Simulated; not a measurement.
Reaction (ligand exchange at the Si–O bond): `[SiH3][O][In]([Cl])[O][SiH3]` + `O[CH2][ZnH]` → `[SiH3]O[CH2][ZnH]` + `[OH][In]([Cl])[O][SiH3]`

Computed with an electronic-structure code on PBE0-D4/def2-TZVP structures; ΔE is electronic, products minus reactants. CCSD(T)/CBS adds triple-zeta CCSD(T) − MP2 to the extrapolated MP2 energy (def2 sets, frozen cores). DFT in def2-TZVPP. def2 core potentials past Kr. For In outer-core shells are correlated without core-valence functions, which leaves a few kJ/mol of doubt a bond. Scalar relativity is left out up to krypton. One conformer a species, not always the lowest.

```json
{"level": "LDA (SPW92)", "ΔE (eV)": "-0.03"}
{"level": "B97M-V", "ΔE (eV)": "0.03"}
{"level": "CAM-B3LYP-D4", "ΔE (eV)": "0.04"}
{"level": "ωB97X-V", "ΔE (eV)": "0.03"}
{"level": "CCSD/def2-TZVPP", "ΔE (eV)": "0.06"}
{"level": "CCSD(T)/def2-TZVPP", "ΔE (eV)": "0.04"}
{"level": "HF/CBS(def2)", "ΔE (eV)": "0.13"}
{"level": "CCSD/CBS(def2)", "ΔE (eV)": "0.06"}
```

What does CCSD(T)/CBS give? (Estimate.)

Computed: +0.05 eV. The listed levels differ from it by -0.08, -0.02, -0.01, -0.02, 0.01, -0.01, 0.08, 0.01 eV.

Largest T1 diagnostic among the species: 0.015.

From BLYP to BHLYP (50 % exact exchange), in def2-TZVPP and without D4, ΔE moves by +0.04 eV. At CCSD(T), def2-SVP lies +0.04 eV from the extrapolated value and def2-TZVPP −0.00 eV.

Wall times of runs on species here (7 to 12 atoms): PBE0-D4/def2-TZVPP single point (4 runs), 2.8 to 18 s each on 2 to 4 threads; CCSD(T)/def2-TZVPP single point (2 runs), 13 s to 7.1 min each on 2 to 4 threads, plus one NVIDIA H100 GPU for one of the runs. They ran on various Arm Neoverse processors (where recorded). Some hosts and some GPUs were shared, and the program was a development build.
